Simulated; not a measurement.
Bh7+, configuration [Rn] 5f14.

Method: Dirac Kohn-Sham, exchange-only PBE, spin-unpolarised, spherical densities, finite nucleus; Fermi nuclear charge, rms radius 5.97 fm (estimated from 0.836 A^(1/3) + 0.57 fm); computed with a radial shooting solver on a logarithmic mesh with Libxc functionals.

Energy parts (hartree):
part                    energy
total              -41775.9590
kinetic             56851.8735
electron-nucleus  -112809.8877
Hartree             14813.2023
exchange             -631.1472

Orbitals (lengths in bohr, moments of r in powers of bohr; <r^-3> diverges for s and p1/2; r(90%) holds 90 % of the orbital's charge):
orbital  occ.  eigenvalue (hartree)  <r^-3>  r(90%)       <r^4>      <r^2>  small-component weight
1s1/2       2             -6222.941       -  0.0202   8.338e-08  0.0001652                1.83e-01
2s1/2       2             -1239.186       -  0.0706  0.00001033   0.002366                4.47e-02
2p1/2       2             -1204.645       -  0.0600   5.527e-06   0.001554                4.52e-02
2p3/2       4             -896.2921   62090  0.0767  0.00001445   0.002704                3.52e-02
3s1/2       2             -329.7286       -   0.172   0.0003693    0.01551                1.56e-02
3p1/2       2             -313.1184       -   0.164   0.0003014    0.01364                1.57e-02
3p3/2       4             -239.3533   16500   0.195   0.0006033    0.01962                1.27e-02
3d3/2       4             -213.3036    2980   0.173   0.0003668    0.01443                1.26e-02
3d5/2       6             -199.9869    2063   0.181   0.0004400    0.01597                1.20e-02
4s1/2       2             -93.70895       -   0.357    0.007021    0.07005                6.01e-03
4p1/2       2             -85.72633       -   0.355    0.006841    0.06835                5.92e-03
4p3/2       4             -65.10625    4726   0.412     0.01250    0.09294                4.79e-03
4d3/2       4             -52.61869   827.4   0.411     0.01207    0.08905                4.56e-03
4d5/2       6             -49.13175   553.5   0.426     0.01403    0.09623                4.32e-03
4f5/2       6             -32.69529   148.1   0.412     0.01203    0.08405                3.97e-03
4f7/2       8             -31.69006   135.3   0.419     0.01291    0.08726                3.87e-03
5s1/2       2             -25.31005       -   0.700      0.1066     0.2768                2.20e-03
5p1/2       2             -21.84824       -   0.721      0.1188     0.2900                2.09e-03
5p3/2       4             -16.17585    1291   0.839      0.2188     0.3933                1.64e-03
5d3/2       4             -11.12367   199.9   0.917      0.3075     0.4562                1.40e-03
5d5/2       6             -10.30154   130.7   0.955      0.3629     0.4952                1.31e-03
5f5/2       6              -4.50133   23.47    1.24       1.014     0.7677                8.70e-04
5f7/2       8              -4.34828   20.98    1.27       1.120     0.8055                8.34e-04
6s1/2       2              -6.63933       -    1.47       2.051      1.211                6.03e-04
6p1/2       2              -5.47283       -    1.59       2.805      1.405                5.20e-04
6p3/2       4              -4.37390   241.1    1.88       5.475      1.968                3.75e-04

The highest occupied level is 5f7/2 at -118.32 eV. Summed over all electrons, <r^2> = 34.75 bohr^2, which gives a Langevin (diamagnetic) susceptibility term of -27.5 x 10^-6 cm^3/mol. The electron density at the nucleus is 2.244e+07 e/bohr^3. The density falls to 0.001 e/bohr^3 at r = 2.71 bohr.

Run time: the calculation behind this took 0.17 s on one thread (processor not recorded).
